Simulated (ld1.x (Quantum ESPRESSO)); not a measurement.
u(r) = r·R(r): atom against pseudo-atom (Np (Z = 93))

Columns: radius, all-electron u(r) and pseudo u(r) of the 6s shell (level -51.40 eV) of neptunium in the configuration [Xe] 4f14 5d10 5f3.5 6s2 6p6 6d1.5 7s2 7p0; PBE, scalar-relativistic, TM scheme, ld1.x (Quantum ESPRESSO) 7.5.

```csv
r (bohr),all-electron,pseudo
0.195,-0.2468,-0.0458
0.390,0.2042,-0.1181
0.585,0.5251,-0.2517
0.780,-0.0666,-0.4766
0.975,-0.6657,-0.7597
1.170,-0.9655,-0.9718
1.365,-1.0125,-1.0125
1.560,-0.9179,-0.9179
1.755,-0.7665,-0.7665
1.950,-0.6078,-0.6078
2.145,-0.4658,-0.4658
2.340,-0.3485,-0.3485
2.535,-0.2562,-0.2562
2.730,-0.1861,-0.1861
2.925,-0.1340,-0.1340
3.120,-0.0957,-0.0957
3.315,-0.0680,-0.0680
3.510,-0.0481,-0.0481
3.705,-0.0339,-0.0339
3.900,-0.0239,-0.0239
4.095,-0.0167,-0.0167
4.290,-0.0117,-0.0117
4.485,-0.0082,-0.0082
4.680,-0.0057,-0.0057
4.875,-0.0040,-0.0040
5.070,-0.0027,-0.0027
```

(1) How many radial nodes do the two functions have?

(2) At about which radius was the pseudo-wave matched?

(3) Is the pseudo-wave norm-conserving?

## Answers

(1) The all-electron 6s function has n − l − 1 = 5 (the table is too coarse to show those close to the nucleus); the pseudo-wave has 0, since the states of the same l below it are removed with the core.

(2) 1.45 bohr, where the columns begin to agree (steps of 0.20 bohr).

(3) Yes: the TM scheme keeps the norm inside the radius equal to the all-electron one, which fixes the energy derivative of the logarithmic derivative at the level.

The calculation behind this took 2 s on one thread (processor not recorded).
